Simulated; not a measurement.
Values are calculated unless marked as measured or tabulated.
Es-, 100 electrons, occupied as [Rn] 5f12 7s2. Level of theory: scalar-relativistic Kohn-Sham, PBE, spin-polarised, spherical densities, point nucleus; open shells are filled with parallel spins first (spin-orbit coupling, left out, can overturn this in heavy ions); hard spherical wall at 6 bohr (a radial shooting solver on a logarithmic mesh with Libxc functionals).

Normalised radial functions P(r) = r R(r), r in bohr:

| r | 6s down | 6p down | 7s down |
|---|---|---|---|
| 0.002621 | 0.1336 | 0.0124 | 0.0404 |
| 0.003524 | 0.1430 | 0.0194 | 0.0432 |
| 0.004738 | 0.1440 | 0.0300 | 0.0435 |
| 0.006369 | 0.1309 | 0.0456 | 0.0396 |
| 0.008564 | 0.0975 | 0.0675 | 0.0295 |
| 0.01161 | 0.0367 | 0.0968 | 0.0111 |
| 0.0156 | -0.0468 | 0.1293 | -0.0142 |
| 0.02098 | -0.1393 | 0.1573 | -0.0421 |
| 0.02821 | -0.2056 | 0.1641 | -0.0622 |
| 0.03792 | -0.1935 | 0.1259 | -0.0585 |
| 0.05139 | -0.0584 | 0.0217 | -0.0175 |
| 0.0691 | 0.1566 | -0.1226 | 0.0475 |
| 0.0929 | 0.2969 | -0.2228 | 0.0897 |
| 0.1249 | 0.1687 | -0.1579 | 0.0505 |
| 0.1693 | -0.2113 | 0.0989 | -0.0645 |
| 0.2276 | -0.4094 | 0.3086 | -0.1231 |
| 0.306 | -0.0628 | 0.1725 | -0.0158 |
| 0.4114 | 0.4966 | -0.2534 | 0.1516 |
| 0.5531 | 0.4659 | -0.4578 | 0.1296 |
| 0.7496 | -0.3130 | -0.0701 | -0.1162 |
| 1.008 | -0.9811 | 0.5601 | -0.2783 |
| 1.355 | -0.9885 | 0.8897 | -0.1464 |
| 1.822 | -0.5780 | 0.7804 | 0.1921 |
| 2.449 | -0.2115 | 0.4680 | 0.5117 |
| 3.319 | -0.0453 | 0.1976 | 0.6507 |
| 4.463 | -0.0056 | 0.0583 | 0.4916 |
| 6 | 0.0000 | 0.0000 | 0.0000 |

6s down: eigenvalue -44.339 eV, 5 radial nodes at r = 0.0133, 0.0560, 0.144, 0.316, 0.674 bohr, <r> = 1.29 bohr, 90 % of the charge inside 1.84 bohr. 6p down: eigenvalue -11.714 eV, 4 radial nodes at r = 0.0539, 0.153, 0.348, 0.775 bohr, <r> = 1.69 bohr, 90 % of the charge inside 2.50 bohr. 7s down: eigenvalue 5.703 eV, 6 radial nodes at r = 0.0133, 0.0560, 0.144, 0.314, 0.659, 1.56 bohr, <r> = 3.41 bohr, 90 % of the charge inside 4.62 bohr.

The run behind this took 0.55 s (wall time) on one thread (processor not recorded).
